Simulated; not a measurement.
Molecule: C3H13NSi2, net charge 0, singlet state. SMILES: C[SiH2]N[SiH](C)C
Geometry from a B3LYP-D3(BJ)/def2-TZVP optimisation:
```
N
H 1 1.0105
Si 1 1.7311 2 114.65
Si 1 1.7353 2 115.41 3 173.40
H 3 1.4848 1 107.40 2 14.90
H 3 1.4856 5 108.86 1 -118.69
H 4 1.4898 1 111.35 2 -80.18
C 4 1.8717 7 108.02 1 119.23
H 8 1.0920 4 111.23 7 175.05
H 8 1.0920 9 108.19 4 -122.99
H 8 1.0923 9 108.00 10 -116.00
C 3 1.8718 5 109.40 6 -117.92
H 12 1.0917 3 110.91 5 178.91
H 12 1.0920 13 108.01 3 -121.78
H 12 1.0930 13 107.92 14 -116.74
C 4 1.8720 7 107.79 1 -120.00
H 16 1.0922 4 111.00 7 -176.82
H 16 1.0926 17 108.21 4 -121.82
H 16 1.0928 17 107.97 18 -115.99
```

Wanted: atomisation energy (electronic, to ground-state atoms), in kcal/mol. Valence correlation only, unless marked. Open shells are spin-unrestricted. No spin-orbit coupling. No relativistic terms. The coupled-cluster limit lacks core correlation, which all-electron functionals hold. CBS(X,Y): correlation extrapolated as X^-3; Hartree-Fock from the larger set. The bracket is a focal-point correction in the basis named.

```json
[
 {"level": "PBE0/def2-SVP", "program": "unnamed code", "atomisation energy (kcal/mol)": "1642.5"},
 {"level": "PBE0/def2-TZVP", "program": "unnamed code", "atomisation energy (kcal/mol)": "1643.2"},
 {"level": "RPA@PBE/cc-pV(T+d)Z", "program": "unnamed code", "atomisation energy (kcal/mol)": "1561.1"}
]
```

Estimate the value at RI-MP2/CBS(aug-cc-pV(T+d)Z,aug-cc-pV(Q+d)Z)+[CCSD(T)-MP2]/aug-cc-pV(T+d)Z as computed with an electronic-structure code.

1660.6 kcal/mol
